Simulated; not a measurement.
Gas-phase electronic energies from the program, PBE0-D4/def2-TZVP geometries. CCSD(T)/CBS is the MP2 limit (def2-TZVPP, def2-QZVPP) plus CCSD(T) − MP2 in def2-TZVPP, frozen cores. This one scheme is used for every species. DFT in def2-TZVPP. One conformer a species, not always the lowest.

Consider the substitution at a C–Si bond: `N#C[SiH2]CF` + `C[SiH2]N` → `C[SiH2]NCF` + `N#C[SiH3]`.

| level | ΔE (kcal/mol) |
| --- | --- |
| r2SCAN | 1.9 |
| CCSD/def2-TZVPP | 1.4 |
| MP2/def2-QZVPP | 2.1 |
| CCSD/CBS(def2) | 2.4 |

(1) What does CCSD(T)/CBS give? (Best estimate.)

Largest T1 diagnostic among the species: 0.013.

## Answers

(1) The calculation gave: +2.2 kcal/mol. The listed levels differ from it by -0.3, -0.8, -0.1, 0.2 kcal/mol.

CCSD(T)/CBS has its own doubt, a few kJ/mol and more with outer-core shells, so smaller differences from it don't rank the levels.

Wall-clock times of runs on species here: CCSD(T)/def2-TZVPP single point (4 runs), 4.8 s to 4.9 min each. They ran on 2 to 4 threads of Arm Neoverse V1 or Arm Neoverse V2 (where recorded). Some shared hosts; development build.
